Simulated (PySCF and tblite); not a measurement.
The numbers below are computed, except where a source is named.
C10H16, numbered as in [CH:1]#[C:2][C@@H:3]1[CH2:4][CH2:5][CH2:6][CH2:7][C@H:8]([CH3:9])[CH2:10]1.

The ensemble was built from 60 distance-geometry starts (ETKDG and KDG, MMFF94s, GFN2-xTB) and rests on GFN2-xTB geometries. Weights use B3LYP-D3(BJ)/6-31G* energies plus GFN2-xTB zero-point and thermal terms (modes under about 100 cm⁻¹ blended into free rotors). Symmetry numbers and mirror images are counted. Conformers within 2.5 kcal/mol (GFN2-xTB free energy) were kept, 6 at most. Of two unlike H on one atom, a is the less shielded (wB97X-D/6-31G*). Codes: tblite and PySCF.

An NOE distance is ⟨r⁻⁶⟩^(−1/6) over all pairs of like atoms and, for the average, over conformers.

The 7-ring runs over atoms 3–4–5–6–7–8–10.

| conformer | shape | weight % |
| --- | --- | --- |
| 1 | 7-ring puckered (ring torsions -88, 73, -55, 73, -90, 42, 38°) | 43.0 |
| 2 | 7-ring puckered (ring torsions -58, 74, -90, 45, 32, -83, 73°) | 29.5 |
| 3 | 7-ring puckered (ring torsions 55, -74, 89, -38, -42, 91, -73°) | 27.6 |

Problem. Which H–H contacts under 3.5 Å would NOEs report (pairs on one atom left out) at 298.15 K?

Solution. 
```
        pair  in 1 (Å)  in 2 (Å)  in 3 (Å)  average (Å)
  H7a ··· H8      2.56      2.35      2.31         2.41
  H3 ··· H4b      2.33      2.46      2.56         2.42
 H8 ··· H10a      2.69      2.27      2.34         2.42
 H4a ··· H5b      2.31      2.43      3.05         2.45
 H3 ··· H10a      2.34      2.51      2.69         2.46
 H5b ··· H6a      2.36      2.36      3.05         2.46
 H6a ··· H7a      2.44      2.30      3.03         2.47
 H4b ··· H5b      2.63      2.43      2.42         2.50
 H4a ··· H5a      2.66      2.43      2.42         2.51
 H4b ··· H6b      2.29      2.59      4.26         2.51
 H5b ··· H6b      2.51      2.55      2.52         2.52
 H6a ··· H7b      2.42      2.64      2.67         2.53
 H6b ··· H7a      2.41      2.67      2.62         2.53
 H5a ··· H6a      2.55      2.52      2.55         2.54
  H3 ··· H4a      2.57      2.36      3.05         2.56
H7b ··· H10b      2.26      3.73      3.79         2.58
 H5a ··· H7b      2.66      2.29      4.20         2.59
   H8 ··· H9      2.59      2.58      2.59         2.59
 H3 ··· H10b      3.03      2.29      3.02         2.64
 H6b ··· H7b      3.05      3.03      2.30         2.67
 H5a ··· H6b      3.05      3.05      2.36         2.71
H5a ··· H10b      2.41      4.67      3.96         2.75
 H4b ··· H5a      3.03      3.05      2.45         2.77
  H4b ··· H8      2.42      4.08      4.91         2.77
H4b ··· H10a      3.84      2.29      4.20         2.77
  H6b ··· H8      2.62      2.65      4.26         2.77
H4a ··· H10b      3.81      4.22      2.29         2.79
 H5b ··· H7a      4.25      4.20      2.29         2.81
  H7b ··· H9      2.97      2.76      2.68         2.81
 H9 ··· H10b      3.18      2.65      2.74         2.84
```

Longer pairs under the limit may be missing.

Timing: the run behind this (26 atoms in its input) took 4.1 min (wall time) on one thread of Intel Xeon Platinum 8488C. The host was shared, so the time is rough.
